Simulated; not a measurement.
Charge is removed step by step from the 6s1/2 level of No+, starting from [Rn] 5f14 7s1. Calculated with a radial shooting solver on a logarithmic mesh with Libxc functionals: Dirac Kohn-Sham, BLYP, spin-unpolarised, spherical densities, finite nucleus; Fermi nuclear charge, rms radius 5.9 fm (estimated from 0.836 A^(1/3) + 0.57 fm).

| removed (e) | E - E(0) (eV) | eigenvalue (eV) | E minus straight line (eV) |
|---|---|---|---|
| 0 | 0.000 | -70.105 | 0.000 |
| 0.1 | 7.076 | -71.416 | -0.612 |
| 0.2 | 14.284 | -72.744 | -1.092 |
| 0.3 | 21.625 | -74.088 | -1.438 |
| 0.4 | 29.102 | -75.447 | -1.649 |
| 0.5 | 36.715 | -76.820 | -1.723 |
| 0.6 | 44.466 | -78.207 | -1.660 |
| 0.7 | 52.357 | -79.607 | -1.457 |
| 0.8 | 60.388 | -81.019 | -1.114 |
| 0.9 | 68.561 | -82.443 | -0.628 |
| 1 | 76.877 | -83.878 | 0.000 |

Removing the whole electron costs 76.877 eV by Delta-SCF, against 70.105 eV from minus the eigenvalue at the starting occupation. Slater's transition state (half an electron removed) gives 76.820 eV. Integrating minus the eigenvalue over the occupation (Janak's theorem) gives 76.877 eV. The mean slope of the eigenvalue, de/dn, is 13.8 eV per electron.

Timing: 11 timed runs behind this took 0.33 to 0.39 s of wall time each (median 0.35 s), on one thread (processor not recorded).
